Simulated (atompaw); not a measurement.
## An all-electron radial function and its pseudo partner (berkelium)

Columns: radius, all-electron u(r) and pseudo u(r) of the 6d shell (level -1.93 eV) of berkelium in the configuration [Xe] 4f14 5d10 5f8 6s2 6p6 6d1 7s2 7p0; PBEsol, scalar-relativistic, PAW (atompaw) scheme, atompaw 4.2.0.5.

```csv
r (bohr),all-electron,pseudo
0.115,-0.0737,0.0001
0.231,0.1594,0.0007
0.346,0.0605,0.0023
0.462,-0.1386,0.0054
0.577,-0.2446,0.0105
0.692,-0.2376,0.0182
0.808,-0.1547,0.0290
0.923,-0.0383,0.0433
1.038,0.0848,0.0615
1.154,0.2006,0.0844
1.269,0.3001,0.1117
1.385,0.3831,0.1441
1.500,0.4485,0.1811
1.615,0.4988,0.2224
1.731,0.5362,0.2679
1.846,0.5622,0.3157
1.962,0.5793,0.3650
2.077,0.5889,0.4129
2.192,0.5925,0.4576
2.308,0.5916,0.4968
2.423,0.5870,0.5273
2.538,0.5796,0.5475
2.654,0.5700,0.5566
2.769,0.5590,0.5553
2.885,0.5466,0.5462
3.000,0.5335,0.5335
```

Question: How many radial nodes do the two functions have?

Answer: The all-electron 6d function has n − l − 1 = 3; the pseudo-wave has 0, since the states of the same l below it are removed with the core.

Question: Where does each function peak?

Answer: Outermost all-electron maximum near 2.19 bohr, pseudo maximum near 2.65 bohr (to the table’s step).

Question: Is the pseudo-wave norm-conserving?

Answer: No, it belongs to a PAW set: the norm inside the radius is not constrained, and the difference is carried by the augmentation charge.

Time and hardware: the atompaw run behind this took 22 s on one thread (processor not recorded).
